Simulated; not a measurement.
Reactions of GaH3S3, SMILES `[SH][Ga]([SH])[SH]`.

Program: an electronic-structure code. Geometries: PBE0-D4/def2-TZVP. ΔE: electronic, gas phase. CBS: MP2 limit from def2 TZ/QZ plus the TZ coupled-cluster correction, frozen cores. This one scheme is used for every species, atoms too. Open shells (•) are unrestricted, without spin–orbit coupling. Spin–orbit coupling would lower the free atoms: a little for S; clearly for Ga. def2 core potentials past Kr. For Br, Ga, Sn outer-core shells are correlated without core-valence functions, so the limit isn't a true one: a few kJ/mol of doubt a bond, and 10 to 20 or more in all where bonds break to atoms. Scalar relativity is left out up to krypton. Each species was taken in one conformer, which may not be the lowest.

```tsv
reaction	CCSD/CBS(def2) (kcal/mol)
`[SH][Ga]([SH])[SH]` + H₂ → `[SH][GaH][SH]` + H₂S	15.3
`[SH][Ga]([SH])[SH]` + H₂O → `[OH][Ga]([SH])[SH]` + H₂S	8.5
`[SH][Ga]([SH])[SH]` + H–F → `[F][Ga]([SH])[SH]` + H₂S	1.8
`[SH][Ga]([SH])[SH]` → `[SH][Ga][SH]`• + `[SH]`•	86.0
`[SH][Ga]([SH])[SH]` + `C[O][SnH2][OH]` → `C[O][Ga]([SH])[SH]` + `[OH][SnH2][SH]`	-2.6
`[SH][Ga]([SH])[SH]` + NH₃ → `[NH2][Ga]([SH])[SH]` + H₂S	12.0
`[SH][Ga]([SH])[SH]` → Ga• + 3 H• + 3 S•	467.8
`[SH][Ga]([SH])[SH]` + `OB(S)Cl` → `[OH][Ga]([SH])[SH]` + `SB(S)Cl`	22.4
`[SH][Ga]([SH])[SH]` + CH₃OH → `C[O][Ga]([SH])[SH]` + H₂S	8.2
`[SH][Ga]([SH])[SH]` + HBr → `[SH][Ga]([SH])[Br]` + H₂S	-10.2
```

(1) Give the CCSD(T)/CBS values in the same order. (An estimate is asked.)

Largest T1 diagnostic: 0.015, for `[SH][Ga][SH]`•.

## Answers

(1) The calculation gave: 16.5, 8.8, 2.5, 88.3, -2.6, 12.4, 478.1, 21.7, 8.2, -9.7 kcal/mol.

Wall-clock times of runs on species here (2 to 10 atoms): PBE0-D4/def2-TZVP relaxation (20 runs), 0.15 to 57 s each on 2 to 4 threads, plus one NVIDIA H100 GPU for 3 of the runs; PBE0-D4/def2-TZVP vibrational analysis (16 runs), 0.15 s to 2.8 min each on 2 to 4 threads. They ran on various AMD EPYC and Arm Neoverse processors (where recorded). Some hosts and some GPUs were shared with other jobs. The program was a development build.
